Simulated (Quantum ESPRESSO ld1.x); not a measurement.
The protactinium ion Pa39+, configuration [Kr] 4d10 4f6. All-electron calculation, scalar-relativistic Kohn-Sham, LDA (Slater exchange, VWN5 correlation), spin-polarised, spherical densities, point nucleus; open shells are filled with parallel spins first. Program: ld1.x of Quantum ESPRESSO 7.5.

Normalised radial functions P(r) = r R(r), r in bohr:

r,4f down,5s down,5p up
0.0008097,0.0000,0.1580,0.0049
0.0009276,0.0000,0.1725,0.0061
0.001054,0.0000,0.1871,0.0075
0.001198,0.0000,0.2025,0.0092
0.001362,0.0000,0.2186,0.0113
0.001548,0.0000,0.2353,0.0139
0.001759,0.0000,0.2525,0.0170
0.001999,0.0000,0.2699,0.0208
0.002273,0.0000,0.2873,0.0255
0.002604,0.0000,0.3052,0.0316
0.002959,0.0000,0.3212,0.0387
0.003363,0.0000,0.3356,0.0472
0.003822,0.0000,0.3477,0.0575
0.004344,0.0000,0.3567,0.0699
0.004938,0.0000,0.3614,0.0848
0.005612,0.0001,0.3606,0.1025
0.006378,0.0001,0.3531,0.1235
0.007307,0.0001,0.3362,0.1498
0.008305,0.0002,0.3101,0.1786
0.009439,0.0003,0.2729,0.2117
0.01073,0.0005,0.2233,0.2491
0.01219,0.0009,0.1606,0.2905
0.01386,0.0013,0.0846,0.3353
0.01575,0.0021,-0.0037,0.3821
0.0179,0.0033,-0.1022,0.4291
0.02051,0.0054,-0.2133,0.4757
0.02331,0.0083,-0.3178,0.5123
0.02649,0.0128,-0.4136,0.5365
0.03011,0.0196,-0.4903,0.5419
0.03422,0.0297,-0.5360,0.5218
0.0389,0.0446,-0.5384,0.4693
0.04421,0.0663,-0.4868,0.3787
0.05024,0.0972,-0.3746,0.2474
0.05756,0.1438,-0.1896,0.0657
0.06542,0.2046,0.0344,-0.1353
0.07436,0.2860,0.2824,-0.3470
0.08451,0.3923,0.5175,-0.5422
0.09605,0.5267,0.6937,-0.6868
0.1092,0.6907,0.7631,-0.7439
0.1241,0.8827,0.6881,-0.6825
0.141,1.0964,0.4549,-0.4872
0.1616,1.3337,0.0603,-0.1459
0.1836,1.5476,-0.3791,0.2531
0.2087,1.7287,-0.7798,0.6470
0.2372,1.8520,-1.0254,0.9367
0.2696,1.8954,-1.0204,1.0275
0.3064,1.8447,-0.7262,0.8603
0.3482,1.6987,-0.1845,0.4387
0.3958,1.4714,0.4837,-0.1597
0.4535,1.1712,1.1444,-0.8341
0.5154,0.8715,1.5529,-1.3381
0.5858,0.5926,1.6629,-1.5894
0.6657,0.3633,1.4878,-1.5495
0.7566,0.1979,1.1307,-1.2770
0.86,0.0941,0.7304,-0.8952
0.9774,0.0383,0.3979,-0.5314
1.111,0.0131,0.1804,-0.2641
1.273,0.0033,0.0624,-0.1016
1.446,0.0007,0.0182,-0.0331
1.644,0.0001,0.0041,-0.0085
1.869,0.0000,0.0007,-0.0017

4f down (empty): eigenvalue -1714.4 eV, 0 radial nodes, <r> = 0.318 bohr, 90 % of the charge inside 0.478 bohr. 5s down (empty): eigenvalue -1429.3 eV, 4 radial nodes at r = 0.0157, 0.0642, 0.165, 0.361 bohr, <r> = 0.570 bohr, 90 % of the charge inside 0.792 bohr. 5p up (empty): eigenvalue -1296.4 eV, 3 radial nodes at r = 0.0601, 0.170, 0.383 bohr, <r> = 0.605 bohr, 90 % of the charge inside 0.844 bohr.

Timing: the run behind this needed 0.95 s of wall time on one thread (processor not recorded).
